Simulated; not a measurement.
Values are calculated unless marked as measured or tabulated.
Species: the einsteinium ion Es8+. Configuration: [Xe] 4f14 5d10 5f5 6s1.75 6p6 7p0.25 (fractional occupations, a model configuration).

Code: a radial shooting solver on a logarithmic mesh with Libxc functionals. Model: scalar-relativistic Kohn-Sham, BLYP, spin-polarised, spherical densities, point nucleus; open shells are filled with parallel spins first (spin-orbit coupling, left out, can overturn this in heavy ions).

Energy parts (eV):
total: -920169.49
kinetic: 1124401.15
electron-nucleus: -2356144.55
Hartree: 326172.78
exchange-correlation: -14598.87

Orbitals (lengths in bohr, moments of r in powers of bohr; r(max) is where P^2 peaks):
| orbital | occ. | eigenvalue (eV) | r(max) | <r^2> | <r> |
|---|---|---|---|---|---|
| 1s up | 1 | -139522.8 | 0.007034 | 0.0002103 | 0.01216 |
| 1s down | 1 | -139522.7 | 0.007034 | 0.0002103 | 0.01216 |
| 2s up | 1 | -26959.39 | 0.04287 | 0.003113 | 0.05104 |
| 2s down | 1 | -26959.34 | 0.04287 | 0.003113 | 0.05104 |
| 2p up | 3 | -21740.93 | 0.03757 | 0.002917 | 0.04873 |
| 2p down | 3 | -21740.88 | 0.03757 | 0.002917 | 0.04873 |
| 3s up | 1 | -7066.018 | 0.1221 | 0.01999 | 0.1320 |
| 3s down | 1 | -7065.081 | 0.1221 | 0.01999 | 0.1320 |
| 3p up | 3 | -5643.760 | 0.1269 | 0.02219 | 0.1382 |
| 3p down | 3 | -5642.762 | 0.1269 | 0.02219 | 0.1382 |
| 3d up | 5 | -4558.606 | 0.1042 | 0.01861 | 0.1262 |
| 3d down | 5 | -4557.812 | 0.1042 | 0.01860 | 0.1262 |
| 4s up | 1 | -1975.631 | 0.2708 | 0.09077 | 0.2836 |
| 4s down | 1 | -1975.017 | 0.2709 | 0.09079 | 0.2837 |
| 4p up | 3 | -1512.941 | 0.2935 | 0.1085 | 0.3092 |
| 4p down | 3 | -1512.423 | 0.2935 | 0.1085 | 0.3092 |
| 4d up | 5 | -1099.717 | 0.2959 | 0.1174 | 0.3196 |
| 4d down | 5 | -1099.132 | 0.2960 | 0.1173 | 0.3195 |
| 4f up | 7 | -679.5914 | 0.2533 | 0.1114 | 0.3097 |
| 4f down | 7 | -678.6777 | 0.2534 | 0.1113 | 0.3096 |
| 5s up | 1 | -557.2395 | 0.5519 | 0.3696 | 0.5753 |
| 5s down | 1 | -554.3745 | 0.5511 | 0.3681 | 0.5741 |
| 5p up | 3 | -408.4705 | 0.6172 | 0.4732 | 0.6498 |
| 5p down | 3 | -404.8853 | 0.6161 | 0.4713 | 0.6484 |
| 5d up | 5 | -265.6054 | 0.6855 | 0.6209 | 0.7411 |
| 5d down | 5 | -261.5535 | 0.6838 | 0.6195 | 0.7400 |
| 5f up | 5 | -130.6277 | 0.8031 | 1.010 | 0.9347 |
| 5f down | 0 | -126.6026 | 0.8018 | 1.026 | 0.9409 |
| 6s up | 1 | -176.9201 | 1.111 | 1.517 | 1.169 |
| 6s down | 0.75 | -173.6451 | 1.115 | 1.538 | 1.177 |
| 6p up | 3 | -133.9042 | 1.293 | 2.089 | 1.371 |
| 6p down | 3 | -131.5230 | 1.301 | 2.129 | 1.385 |
| 7p up | 0.25 | -66.1331 | 2.552 | 7.346 | 2.578 |
| 7p down | 0 | -65.5583 | 2.577 | 7.443 | 2.595 |

The highest occupied level is 7p up at -66.133 eV. The configuration is held as typed, so some empty levels lie below it. Spin moment in Bohr magnetons: 5.5.

Time and hardware: the run behind this took 0.36 s of wall time on one thread (processor not recorded).
